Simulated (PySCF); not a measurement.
PySCF job for 5,5-difluorocyclopenta-1,3-diene (C₅H₄F₂), SMILES FC1(F)C=CC=C1, B3LYP/def2-TZVP. The structure is a stationary point at PBE-D3(BJ)/def2-SVP. Other conformers were not sampled.

```python
import numpy as np
from pyscf import gto, scf, dft, lo
from pyscf.data import radii
from pyscf.prop.polarizability import rks as pol

mol = gto.M(
    atom='''
    F     1.09992456   -0.00000000   -1.40521484
    C     0.00000000    0.00000000   -0.58304421
    F    -1.09992456    0.00000000   -1.40521485
    C    -0.00000000   -1.20300056    0.35402879
    C    -0.00000000   -0.74694496    1.62430889
    C    -0.00000000    0.74694496    1.62430889
    C     0.00000000    1.20300056    0.35402879
    H    -0.00000000   -2.23773252   -0.01028137
    H    -0.00000000   -1.36012931    2.53632149
    H    -0.00000001    1.36012930    2.53632150
    H     0.00000000    2.23773252   -0.01028137
    ''',
    basis='def2-TZVP',
    charge=0,
    spin=0,
    symmetry=True,
    max_memory=1600,
    verbose=4,
)
mf = dft.RKS(mol, xc='b3lyp').density_fit(auxbasis='def2-universal-jkfit')
mf.grids.level = 3
mf.conv_tol = 1e-10
mf.max_cycle = 100
mf.kernel()
mf.analyze()

# [left out here: the lines that compute and print the populations, bond orders and multipoles]
```

It prints:

```
[...]
MO #213 (B2 #63), energy= 6.86606397471922 occ= 0
MO #214 (A1 #77), energy= 6.87115006705513 occ= 0
MO #215 (A2 #32), energy= 6.88228758314323 occ= 0
MO #216 (B1 #44), energy= 6.89580240800662 occ= 0
MO #217 (A1 #78), energy= 6.97396787973175 occ= 0
MO #218 (B2 #64), energy= 7.05765693740817 occ= 0
MO #219 (A1 #79), energy= 7.07257011592338 occ= 0
MO #220 (B2 #65), energy= 7.19899366304989 occ= 0
MO #221 (B1 #45), energy= 7.2289454059593 occ= 0
MO #222 (A2 #33), energy= 7.31264759875196 occ= 0
MO #223 (A1 #80), energy= 7.34800580354805 occ= 0
MO #224 (B1 #46), energy= 7.48505546895635 occ= 0
MO #225 (A2 #34), energy= 8.2826168972744 occ= 0
MO #226 (B1 #47), energy= 8.36137534048547 occ= 0
MO #227 (A1 #81), energy= 8.43474495388492 occ= 0
MO #228 (B2 #66), energy= 8.48315865145229 occ= 0
MO #229 (B1 #48), energy= 8.69710012468305 occ= 0
MO #230 (B2 #67), energy= 8.79801971418763 occ= 0
MO #231 (A2 #35), energy= 8.86673824119452 occ= 0
MO #232 (A1 #82), energy= 8.94477845061223 occ= 0
MO #233 (B1 #49), energy= 9.00681182592791 occ= 0
MO #234 (A1 #83), energy= 9.0310726820767 occ= 0
MO #235 (A1 #84), energy= 21.8218217390633 occ= 0
MO #236 (B2 #68), energy= 22.1951218654837 occ= 0
MO #237 (A1 #85), energy= 22.5440796900635 occ= 0
MO #238 (A1 #86), energy= 22.6207342389403 occ= 0
MO #239 (B2 #69), energy= 22.7010935422044 occ= 0
MO #240 (B1 #50), energy= 57.162417265178 occ= 0
MO #241 (A1 #87), energy= 57.2813621381851 occ= 0
 ** Mulliken pop on meta-lowdin orthogonal AOs  **
 ** Mulliken pop  **
pop of  0 F 1s            1.99996
pop of  0 F 2s            1.84867
pop of  0 F 3s            0.00463
pop of  0 F 4s            0.00064
pop of  0 F 5s            0.00003
pop of  0 F 2px           1.68463
pop of  0 F 2py           1.95942
pop of  0 F 2pz           1.78086
pop of  0 F 3px           0.00196
pop of  0 F 3py           0.00360
pop of  0 F 3pz           0.00231
pop of  0 F 4px           0.00021
pop of  0 F 4py           0.00012
pop of  0 F 4pz           0.00013
pop of  0 F 3dxy          0.00078
pop of  0 F 3dyz          0.00052
pop of  0 F 3dz^2         0.00095
pop of  0 F 3dxz          0.00297
pop of  0 F 3dx2-y2       0.00154
pop of  0 F 4dxy          0.00009
pop of  0 F 4dyz          0.00006
pop of  0 F 4dz^2         0.00011
pop of  0 F 4dxz          0.00033
pop of  0 F 4dx2-y2       0.00016
pop of  0 F 4f-3          0.00002
pop of  0 F 4f-2          0.00004
pop of  0 F 4f-1          0.00001
pop of  0 F 4f+0          0.00004
pop of  0 F 4f+1          0.00008
pop of  0 F 4f+2          0.00011
pop of  0 F 4f+3          0.00004
pop of  1 C 1s            1.99990
pop of  1 C 2s            0.92933
pop of  1 C 3s            0.00767
pop of  1 C 4s            0.00027
pop of  1 C 5s            0.00008
pop of  1 C 2px           0.63699
pop of  1 C 2py           1.03247
pop of  1 C 2pz           0.78410
pop of  1 C 3px           0.01047
pop of  1 C 3py           0.00757
pop of  1 C 3pz           0.01001
pop of  1 C 4px           0.00034
pop of  1 C 4py           0.00025
pop of  1 C 4pz           0.00021
pop of  1 C 3dxy          0.00376
pop of  1 C 3dyz          0.00436
pop of  1 C 3dz^2         0.00281
pop of  1 C 3dxz          0.00312
pop of  1 C 3dx2-y2       0.00365
pop of  1 C 4dxy          0.00007
pop of  1 C 4dyz          0.00019
pop of  1 C 4dz^2         0.00040
pop of  1 C 4dxz          0.00065
pop of  1 C 4dx2-y2       0.00057
pop of  1 C 4f-3          0.00010
pop of  1 C 4f-2          0.00031
pop of  1 C 4f-1          0.00012
pop of  1 C 4f+0          0.00004
pop of  1 C 4f+1          0.00045
pop of  1 C 4f+2          0.00155
pop of  1 C 4f+3          0.00015
pop of  2 F 1s            1.99996
pop of  2 F 2s            1.84867
pop of  2 F 3s            0.00463
pop of  2 F 4s            0.00064
pop of  2 F 5s            0.00003
pop of  2 F 2px           1.68463
pop of  2 F 2py           1.95942
pop of  2 F 2pz           1.78086
pop of  2 F 3px           0.00196
pop of  2 F 3py           0.00360
pop of  2 F 3pz           0.00231
pop of  2 F 4px           0.00021
pop of  2 F 4py           0.00012
pop of  2 F 4pz           0.00013
pop of  2 F 3dxy          0.00078
pop of  2 F 3dyz          0.00052
pop of  2 F 3dz^2         0.00095
pop of  2 F 3dxz          0.00297
pop of  2 F 3dx2-y2       0.00154
pop of  2 F 4dxy          0.00009
pop of  2 F 4dyz          0.00006
pop of  2 F 4dz^2         0.00011
pop of  2 F 4dxz          0.00033
pop of  2 F 4dx2-y2       0.00016
pop of  2 F 4f-3          0.00002
pop of  2 F 4f-2          0.00004
pop of  2 F 4f-1          0.00001
pop of  2 F 4f+0          0.00004
pop of  2 F 4f+1          0.00008
pop of  2 F 4f+2          0.00011
pop of  2 F 4f+3          0.00004
pop of  3 C 1s            1.99989
pop of  3 C 2s            1.01102
pop of  3 C 3s            0.00408
pop of  3 C 4s            0.00054
pop of  3 C 5s            0.00007
pop of  3 C 2px           1.01393
pop of  3 C 2py           1.06286
pop of  3 C 2pz           1.02874
pop of  3 C 3px           0.00464
pop of  3 C 3py           0.00394
pop of  3 C 3pz           0.00655
pop of  3 C 4px           0.00032
pop of  3 C 4py           0.00055
pop of  3 C 4pz           0.00090
pop of  3 C 3dxy          0.00075
pop of  3 C 3dyz          0.00176
pop of  3 C 3dz^2         0.00131
pop of  3 C 3dxz          0.00103
pop of  3 C 3dx2-y2       0.00223
pop of  3 C 4dxy          0.00027
pop of  3 C 4dyz          0.00038
pop of  3 C 4dz^2         0.00049
pop of  3 C 4dxz          0.00022
pop of  3 C 4dx2-y2       0.00023
pop of  3 C 4f-3          0.00067
pop of  3 C 4f-2          0.00005
pop of  3 C 4f-1          0.00047
pop of  3 C 4f+0          0.00058
pop of  3 C 4f+1          0.00012
pop of  3 C 4f+2          0.00059
pop of  3 C 4f+3          0.00024
pop of  4 C 1s            1.99989
pop of  4 C 2s            1.00184
pop of  4 C 3s            0.00381
pop of  4 C 4s            0.00034
pop of  4 C 5s            0.00006
pop of  4 C 2px           0.96324
pop of  4 C 2py           1.01841
pop of  4 C 2pz           1.08699
pop of  4 C 3px           0.00202
pop of  4 C 3py           0.00487
pop of  4 C 3pz           0.00455
pop of  4 C 4px           0.00027
pop of  4 C 4py           0.00046
pop of  4 C 4pz           0.00090
pop of  4 C 3dxy          0.00096
pop of  4 C 3dyz          0.00087
pop of  4 C 3dz^2         0.00225
pop of  4 C 3dxz          0.00083
pop of  4 C 3dx2-y2       0.00178
pop of  4 C 4dxy          0.00001
pop of  4 C 4dyz          0.00072
pop of  4 C 4dz^2         0.00017
pop of  4 C 4dxz          0.00010
pop of  4 C 4dx2-y2       0.00020
pop of  4 C 4f-3          0.00038
pop of  4 C 4f-2          0.00002
pop of  4 C 4f-1          0.00100
pop of  4 C 4f+0          0.00039
pop of  4 C 4f+1          0.00014
pop of  4 C 4f+2          0.00037
pop of  4 C 4f+3          0.00017
pop of  5 C 1s            1.99989
pop of  5 C 2s            1.00184
pop of  5 C 3s            0.00381
pop of  5 C 4s            0.00034
pop of  5 C 5s            0.00006
pop of  5 C 2px           0.96324
pop of  5 C 2py           1.01841
pop of  5 C 2pz           1.08699
pop of  5 C 3px           0.00202
pop of  5 C 3py           0.00487
pop of  5 C 3pz           0.00455
pop of  5 C 4px           0.00027
pop of  5 C 4py           0.00046
pop of  5 C 4pz           0.00090
pop of  5 C 3dxy          0.00096
pop of  5 C 3dyz          0.00087
pop of  5 C 3dz^2         0.00225
pop of  5 C 3dxz          0.00083
pop of  5 C 3dx2-y2       0.00178
pop of  5 C 4dxy          0.00001
pop of  5 C 4dyz          0.00072
pop of  5 C 4dz^2         0.00017
pop of  5 C 4dxz          0.00010
pop of  5 C 4dx2-y2       0.00020
pop of  5 C 4f-3          0.00038
pop of  5 C 4f-2          0.00002
pop of  5 C 4f-1          0.00100
pop of  5 C 4f+0          0.00039
pop of  5 C 4f+1          0.00014
pop of  5 C 4f+2          0.00037
pop of  5 C 4f+3          0.00017
pop of  6 C 1s            1.99989
pop of  6 C 2s            1.01102
pop of  6 C 3s            0.00408
pop of  6 C 4s            0.00054
pop of  6 C 5s            0.00007
pop of  6 C 2px           1.01393
pop of  6 C 2py           1.06286
pop of  6 C 2pz           1.02874
pop of  6 C 3px           0.00464
pop of  6 C 3py           0.00394
pop of  6 C 3pz           0.00655
pop of  6 C 4px           0.00032
pop of  6 C 4py           0.00055
pop of  6 C 4pz           0.00090
pop of  6 C 3dxy          0.00075
pop of  6 C 3dyz          0.00176
pop of  6 C 3dz^2         0.00131
pop of  6 C 3dxz          0.00103
pop of  6 C 3dx2-y2       0.00223
pop of  6 C 4dxy          0.00027
pop of  6 C 4dyz          0.00038
pop of  6 C 4dz^2         0.00049
pop of  6 C 4dxz          0.00022
pop of  6 C 4dx2-y2       0.00023
pop of  6 C 4f-3          0.00067
pop of  6 C 4f-2          0.00005
pop of  6 C 4f-1          0.00047
pop of  6 C 4f+0          0.00058
pop of  6 C 4f+1          0.00012
pop of  6 C 4f+2          0.00059
pop of  6 C 4f+3          0.00024
pop of  7 H 1s            0.85465
pop of  7 H 2s            0.00575
pop of  7 H 3s            0.00296
pop of  7 H 2px           0.00021
pop of  7 H 2py           0.00072
pop of  7 H 2pz           0.00013
pop of  8 H 1s            0.86290
pop of  8 H 2s            0.00535
pop of  8 H 3s            0.00281
pop of  8 H 2px           0.00016
pop of  8 H 2py           0.00034
pop of  8 H 2pz           0.00052
pop of  9 H 1s            0.86290
pop of  9 H 2s            0.00535
pop of  9 H 3s            0.00281
pop of  9 H 2px           0.00016
pop of  9 H 2py           0.00034
pop of  9 H 2pz           0.00052
pop of  10 H 1s           0.85465
pop of  10 H 2s           0.00575
pop of  10 H 3s           0.00296
pop of  10 H 2px          0.00021
pop of  10 H 2py          0.00072
pop of  10 H 2pz          0.00013
 [note: PySCF takes these on meta-Lowdin orbitals]
 ** Mulliken atomic charges  **
charge of    0F =     -0.29504
charge of    1C =      0.55800
charge of    2F =     -0.29504
charge of    3C =     -0.14944
charge of    4C =     -0.09803
charge of    5C =     -0.09803
charge of    6C =     -0.14944
charge of    7H =      0.13558
charge of    8H =      0.12793
charge of    9H =      0.12793
charge of   10H =      0.13558
Dipole moment(X, Y, Z, Debye): -0.00000,  0.00000,  2.57192
Mulliken charges [-0.2089  0.5818 -0.2089 -0.2687 -0.0845 -0.0845 -0.2687  0.1387  0.1326
  0.1326  0.1387] spin [0. 0. 0. 0. 0. 0. 0. 0. 0. 0. 0.]
lowdin charges [ 0.1543 -0.4391  0.1543 -0.1031 -0.1171 -0.1171 -0.1031  0.1438  0.1416
  0.1416  0.1438] spin [0. 0. 0. 0. 0. 0. 0. 0. 0. 0. 0.]
meta_lowdin charges [-0.295   0.558  -0.295  -0.1494 -0.098  -0.098  -0.1494  0.1356  0.1279
  0.1279  0.1356] spin [0. 0. 0. 0. 0. 0. 0. 0. 0. 0. 0.]
IAO charges [-0.3038  0.5754 -0.3038 -0.1789 -0.1284 -0.1284 -0.1789  0.1657  0.1578
  0.1578  0.1657] spin [0. 0. 0. 0. 0. 0. 0. 0. 0. 0. 0.]
bond order F1-C2: Mayer 1.060, Wiberg (Lowdin) 1.656
bond order C2-F3: Mayer 1.060, Wiberg (Lowdin) 1.656
bond order C2-C4: Mayer 0.970, Wiberg (Lowdin) 1.085
bond order C2-C5: Mayer 0.002, Wiberg (Lowdin) 0.250
bond order C4-C5: Mayer 1.870, Wiberg (Lowdin) 1.968
bond order C2-C6: Mayer 0.002, Wiberg (Lowdin) 0.250
bond order C4-C6: Mayer 0.003, Wiberg (Lowdin) 0.249
bond order C5-C6: Mayer 0.988, Wiberg (Lowdin) 1.195
bond order C2-C7: Mayer 0.970, Wiberg (Lowdin) 1.085
bond order C4-C7: Mayer 0.119, Wiberg (Lowdin) 0.214
bond order C5-C7: Mayer 0.003, Wiberg (Lowdin) 0.249
bond order C6-C7: Mayer 1.870, Wiberg (Lowdin) 1.968
bond order C4-H8: Mayer 0.950, Wiberg (Lowdin) 0.851
bond order C5-H9: Mayer 0.949, Wiberg (Lowdin) 0.852
bond order C6-H10: Mayer 0.949, Wiberg (Lowdin) 0.852
bond order C7-H11: Mayer 0.950, Wiberg (Lowdin) 0.851
dipole / D [-0.      0.      2.5719] traceless quadrupole (Buckingham) / D A [[-7.6505 -0.     -0.    ]
 [-0.      6.2896  0.    ]
 [-0.      0.      1.3609]]
ESP charges [-0.2754  0.7962 -0.2754 -0.4111 -0.0526 -0.0526 -0.4111  0.2023  0.1387
  0.1387  0.2023]
Isotropic polarizability 54.7964771328
Polarizability anisotropy 24.7747725142
```

The run converged.

Cost: very roughly 90 core-seconds.
